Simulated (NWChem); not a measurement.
```csv
,SMILES,formula,geometry optimised at
A,C=C=C[SiH2]Cl,C3H5ClSi,B3LYP/6-31G* (spherical d)
B,FB(F)O[SiH3],BSiH3OF2,PBE0/def2-SVP
C,[AsH2][AlH][OH],AlAsH4O,PBE0/def2-SVP
D,[BeH][CH3],CH4Be,PBE-D3(BJ)/def2-SVP
```

Question: Rank by dipole moment, lowest first, as NWChem gives it at PBE0/pcseg-1. Flexible species stand in one conformer each, which need not be the lowest.

Answer: D (0.60 D), C (1.69 D), B (2.13 D), A (2.47 D)
